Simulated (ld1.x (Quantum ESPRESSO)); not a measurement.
**Po (Z = 84), TM: configuration errors across variants**

ld1.x (Quantum ESPRESSO) 7.5 input, shortened:

```
&input
   title='Po', zed=84., rel=1, dft='PBE', iswitch=3,
   config='[Xe] 4f14 5d10 6s1.75 6p4.25'
 /
 &inputp
   pseudotype=2, tm=.true., lloc=1,
   nlcc=.false.
 /
3
6S  1  0   1.75   0.00  1.90  1.90  0.0
5D  3  2  10.00   0.00  1.25  1.25  0.0
6P  2  1   4.25   0.00  1.95  1.95  0.0
 &test
   configts(1)='5d10 6s1.75 6p4.25'
 /
```

All-electron excitation energies from the reference (eV): (1) 5d10 6s2 6p4 -2.833; (2) 5d10 6s2 6p3 6.377; (3) 5d10 6s2 6p2 23.372; (4) 5d9 6s2 6p4 36.891; (5) 5d10 6s2 6p4.3 -4.217; (6) 5d10 6s1 6p4 18.532; (7) 5d9 6s2 6p5 26.519.

1 further variants failed, have other tests or too few solved ones, and are left out.

Errors AE − PS in meV (a dash: test not solved or not reliable):

| change | (1) | (2) | (3) | (4) | (5) | (6) | (7) | bound ghosts |
| --- | --- | --- | --- | --- | --- | --- | --- | --- |
| base | +0.6 | -3.0 | -3.2 | -126 | +1.8 | +2.0 | -182 | none |
| core correction a·sin(br)/r model core inside 0.86 bohr | +0.4 | -3.3 | -5.6 | -167 | +1.6 | -0.3 | -227 | none |
| core correction a·sin(br)/r model core inside 1.04 bohr | +0.4 | -3.3 | -5.7 | -166 | +1.6 | -0.3 | -225 | none |
| core correction a·sin(br)/r model core inside 1.48 bohr | +0.4 | -3.3 | -5.5 | -143 | +1.6 | -0.1 | -201 | none |

(1) Give the same row for: core correction a·sin(br)/r model core inside 1.28 bohr.

Answers

(1) +0.4, -3.4, -5.6, -155, +1.6, -0.2, -214; bound ghosts: none.

Timing: 5 timed runs behind this took 2.9 to 3.2 s of wall time each (median 3 s), on one thread (processor not recorded).
